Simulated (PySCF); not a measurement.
PySCF was given this input:
```python
from pyscf import gto, scf, cc

mol = gto.M(
    atom='''
N     0.83763968   -1.28348792   -0.48846472
C     0.00201967   -0.34155645    0.23628015
N    -1.32737838   -0.86830023    0.39517807
S     0.26941677    1.33387003   -0.02585765
H     1.00104477   -2.10490704    0.09543522
H     1.72885507   -0.82530996   -0.65500500
H    -1.70737859   -1.19779798   -0.50084565
H    -1.91713687   -0.10204959    0.70946353
''',
    basis='6-31g',
    charge=-1,
    spin=1,
    verbose=4,
    cart=True,
)

mf = scf.UHF(mol)
mf.kernel()

mycc = cc.CCSD(mf)
mycc.kernel()
et = mycc.ccsd_t()
print('E(CCSD(T)) = %.10f' % (mycc.e_tot + et))
```

What coupled-cluster correlation energy (without the perturbative part) does CCSD(T)/6-31G run with PySCF give?

-0.3843 Eh

Predict the number of basis functions from CCSD(T)/6-31G.

48

Estimate the SCF-reference Mulliken (on the basis functions themselves) charges in atom order that CCSD(T)/6-31G returns for this input.

N1 -0.83, C2 0.09, N3 -0.83, S4 -0.57, H5 0.27, H6 0.30, H7 0.27, H8 0.30

Predict the total energy from CCSD(T)/6-31G.

-546.866274 Ha

These values belong to the state on which the SCF converged, which isn't shown to be the lowest.
